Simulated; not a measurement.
Gas-phase electronic energies from the program, PBE0-D4/def2-TZVP geometries. CBS: MP2 limit from def2 TZ/QZ plus the TZ coupled-cluster correction, frozen cores. Functionals use def2-TZVPP. B3LYP here is the variant with VWN-RPA as its local correlation; programs differ in this. For Ga outer-core shells are correlated without core-valence functions, which leaves a few kJ/mol of doubt a bond. Scalar relativity is left out up to krypton. Each species was taken in one conformer, which may not be the lowest.

`[SiH3]C[S][GaH2]` + `OB[SiH3]` → `[SiH3]BOC[SiH3]` + `[SH][GaH2]`  (substitution at a C–S bond)

`[SiH3]C[S][GaH2]`:

Cartesian coordinates in Å:
```
Si -0.433 1.544 -0.369
C 1.059 0.460 -0.016
S 0.893 -1.125 -0.907
Ga -0.447 -2.274 0.392
H -0.554 1.765 -1.832
H -0.316 2.860 0.320
H -1.653 0.848 0.122
H 1.975 0.930 -0.383
H 1.186 0.290 1.054
H -0.864 -3.680 -0.135
H -0.846 -1.618 1.754
```

`OB[SiH3]`:

Cartesian coordinates in Å:
```
O -0.302 0.927 1.553
B 0.047 0.821 0.253
Si 0.035 -1.000 -0.637
H -0.268 1.827 1.890
H 0.360 1.816 -0.354
H 1.395 -1.306 -1.169
H -0.893 -0.980 -1.805
H -0.375 -2.106 0.270
```

`[SiH3]BOC[SiH3]`:

Z-matrix (Å, degrees):
```
Si
B 1 2.024
H 1 1.488 2 113.3
H 1 1.491 2 110.0 3 -121.5
H 1 1.492 2 109.7 3 121.2
O 2 1.339 1 119.3 3 -3.2
H 2 1.209 1 121.4 3 177.0
C 6 1.426 2 123.9 1 -179.7
Si 8 1.900 6 118.8 2 -2.3
H 8 1.095 6 107.4 2 121.2
H 8 1.095 6 107.2 2 -125.3
H 9 1.484 8 112.4 6 -61.2
H 9 1.489 8 103.5 6 -178.6
H 9 1.484 8 112.8 6 64.0
```

`[SH][GaH2]`:

Cartesian coordinates in Å:
```
S 1.490 -0.573 -0.036
Ga -0.657 -0.119 0.103
H 1.853 0.676 -0.370
H -1.567 -1.325 0.489
H -1.119 1.342 -0.186
```

(1) Is it downhill or uphill in electronic energy at CCSD(T)/CBS, and by how much? (Estimate.)

(2) What do these levels give: PBE-D4, r2SCAN-D4, PBE0-D4, B3LYP-D4, ωB97M-V, B2PLYP, PBE, PBE0, CCSD/def2-TZVPP, HF/def2-QZVPP, MP2/def2-QZVPP, SCS-MP2/def2-QZVPP? (Best estimate.)

Largest T1 diagnostic among the species: 0.015.

Answers

(1) Computed: Uphill: ΔE = +12.3 kcal/mol.

(2) Computed: PBE-D4 11.1, r2SCAN-D4 10.9, PBE0-D4 11.5, B3LYP-D4 10.8, ωB97M-V 10.9, B2PLYP 10.7, PBE 10.3, PBE0 10.8, CCSD/def2-TZVPP 10.8, HF/def2-QZVPP 9.2, MP2/def2-QZVPP 14.1, SCS-MP2/def2-QZVPP 12.7 kcal/mol.

The D4 term adds +1.4 kcal/mol with B3LYP and +0.7 kcal/mol with PBE0; it sums over pairs of atoms, weighted by their polarisabilities, and B3LYP, whose exchange is more repulsive, gets the larger term. In def2-TZVPP, CCSD(T) changes the Hartree–Fock value by +1.7 kcal/mol (the triples alone add +0.3 kcal/mol) and MP2 changes it by +4.1 kcal/mol.

Wall times of runs on species here (5 to 14 atoms): PBE-D4/def2-TZVPP single point (4 runs), 1.3 to 4.1 s each on 2 to 4 threads; B3LYP-D4/def2-TZVPP single point (4 runs), 2 to 10 s each on 2 to 4 threads; B97M-V/def2-TZVPP single point (3 runs), 5.5 to 14 s each on 2 threads; wB97M-V/def2-TZVPP single point (4 runs), 6 to 19 s each on 2 to 4 threads; PBE0-D4/def2-TZVP relaxation (4 runs), 8.5 to 39 s each on 2 to 4 threads, plus one NVIDIA H100 GPU for one of the runs; PBE0-D4/def2-TZVP vibrational analysis (2 runs), 30 to 57 s each on 2 threads. They ran on AMD EPYC 7R13 or Arm Neoverse V1 (where recorded). Some hosts and some GPUs were shared, so the times are rough. The program was a development build.
